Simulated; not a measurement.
The numbers below are computed, except where a source is named.
Species: the barium ion Ba+. Configuration: [Xe] 6s1. Code: a radial shooting solver on a logarithmic mesh with Libxc functionals. Model: Dirac Kohn-Sham, Wu-Cohen GGA, spin-unpolarised, spherical densities, point nucleus.

Radial electron density D(r) = 4 pi r^2 rho(r):

```
   r/bohr * D(r) (the largest magnitude, 93.7, reaches the edge; | marks zero)
 0.004117 |            *
 0.005625 |                   *
 0.007623 |                           *
  0.01033 |                                   *
    0.014 |                                         *
  0.01913 |                                           *
  0.02592 |                                        *
  0.03513 |                                     *
  0.04762 |                                          *
  0.06505 |                                                    *
  0.08816 |                                                      *
   0.1195 |                                            *
   0.1619 |                                        *
   0.2212 |                                               *
   0.2998 |                                    *
   0.4063 |                 *
   0.5507 |                 *
   0.7523 |                *
     1.02 |       *
    1.382 |    *
    1.873 |  *
    2.559 |*
    3.467 *
    4.699 *
    6.369 *
    8.701 *
    11.79 *
```

D(r) has 4 maxima, at r = 0.0179, 0.0788, 0.225, 0.626 bohr, and minima at 0.0349, 0.148, 0.462 bohr, inside which lie 2.02, 11.23, 28.98 electrons.

Timing: the calculation behind this took 0.18 s of wall time on one thread (processor not recorded).
